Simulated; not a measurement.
The numbers below are computed, except where a source is named.
Rg, 111 electrons, occupied as [Rn] 5f14 6d10 7s1 (a chosen configuration; the ground configuration is not known). Code: a radial shooting solver on a logarithmic mesh with Libxc functionals. Model: Dirac Kohn-Sham, BLYP, spin-unpolarised, spherical densities, finite nucleus; Fermi nuclear charge, rms radius 6.05 fm (estimated from 0.836 A^(1/3) + 0.57 fm).

Normalised radial functions P(r) = r R(r) (large component), r in bohr:

```
   r/bohr * 6p1/2, o 5f7/2, + 7s1/2 (the largest magnitude, 1.28, reaches the edge; | marks zero, & curves that meet)
 0.001571                             o&
 0.002146                             o+*
 0.002932                             o+*
 0.004005                             o+ *
 0.005471                             o+ *
 0.007475                             o+  *
  0.01021                             &    *
  0.01406                            +o    *
  0.01921                           + o    *
  0.02625                           + o   *
  0.03586                            +*o
  0.04899                         *   + o
  0.06692                      *      | + o
  0.09143                        *    | +     o
   0.1249                            +|  *         o
   0.1706                          +  |         *     o
   0.2331                           + |   *      o
   0.3185                   *       o |   +
   0.4351           o     *           |   +
   0.5944  o                       +  |    *
    0.812     o                +      |                      *
    1.109               o            +|                      *
    1.516                       o     |         + *
     2.07                           o |   *          +
    2.829                             o*           +
    3.864                             &      +
    5.279                             &  +
    7.212                             &+
```

6p1/2: eigenvalue -88.025 eV, 4 radial nodes at r = 0.0363, 0.111, 0.255, 0.550 bohr, <r> = 1.02 bohr, 90 % of the charge inside 1.45 bohr. 5f7/2: eigenvalue -59.494 eV, 1 radial node at r = 0.309 bohr, <r> = 0.741 bohr, 90 % of the charge inside 1.12 bohr. 7s1/2: eigenvalue -8.322 eV, 6 radial nodes at r = 0.0104, 0.0455, 0.119, 0.256, 0.521, 1.13 bohr, <r> = 2.59 bohr, 90 % of the charge inside 3.84 bohr.

Cost: the calculation behind this needed 0.28 s of wall time on one thread of Arm Neoverse N1. The host was shared with other jobs, which can slow a run.
